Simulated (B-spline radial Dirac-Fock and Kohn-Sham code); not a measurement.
**X-ray emission lines of Cf¹³⁺**

System: the Cf¹³⁺ ion, configuration [Xe] 4f14 5d10 5f3 6s2 6p2.

Method: multi-electron Dirac-Fock with separately optimised hole states, Breit and Lamb-shift corrections added in first order. Computed with a radial B-spline solver. A line energy is the difference of two single-hole energies; the list is a selection of electric-dipole transitions between resolved j subshells. Electron correlation is not included.

| line | energy (keV) | wavelength (Å) |
| --- | --- | --- |
| K-N3 | 133.639 | 0.092775 |
| K-N2 | 133.306 | 0.093008 |
| K-M3 | 129.807 | 0.095515 |
| K-M2 | 128.578 | 0.096427 |
| K-L3 | 115.028 | 0.10779 |
| K-L2 | 109.827 | 0.11289 |
| L1-O3 | 25.775 | 0.48103 |
| L2-O4 | 24.986 | 0.49622 |
| L1-N3 | 24.725 | 0.50145 |
| L1-N2 | 24.391 | 0.50832 |
| L2-N4 | 24.114 | 0.51417 |
| L2-N1 | 23.288 | 0.53240 |
